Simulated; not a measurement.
`N[SiH](F)CCl` + NH₃ → `NC[SiH](N)F` + HCl  (substitution at a C–Cl bond)

Program: an electronic-structure code. Geometries: PBE0-D4/def2-TZVP. ΔE: electronic, gas phase. CCSD(T)/CBS is the MP2 limit (def2-TZVPP, def2-QZVPP) plus CCSD(T) − MP2 in def2-TZVPP, frozen cores. This one scheme is used for every species. Functionals use def2-TZVPP. One conformer a species, not always the lowest.

| level | ΔE (kcal/mol) |
| --- | --- |
| r2SCAN | 3.8 |
| CCSD(T)/def2-TZVPP | 2.8 |
| HF/def2-QZVPP | 3.5 |
| CCSD/CBS(def2) | 3.6 |

**Question.** What does CCSD(T)/CBS give? (An estimate is asked.)

**Answer.** The program gave: +3.8 kcal/mol. The listed levels differ from it by 0.0, -1.0, -0.3, -0.2 kcal/mol.

Largest T1 diagnostic among the species: 0.010.

CCSD(T)/CBS has its own doubt, a few kJ/mol and more with outer-core shells, so smaller differences from it don't rank the levels.

Wall-clock times of runs on species here: CCSD(T)/def2-TZVPP single point (4 runs), 0.25 s to 2.6 min each. They ran on 2 to 4 threads of various AMD EPYC, Arm Neoverse and Intel Xeon processors (where recorded). Some shared hosts; development build.
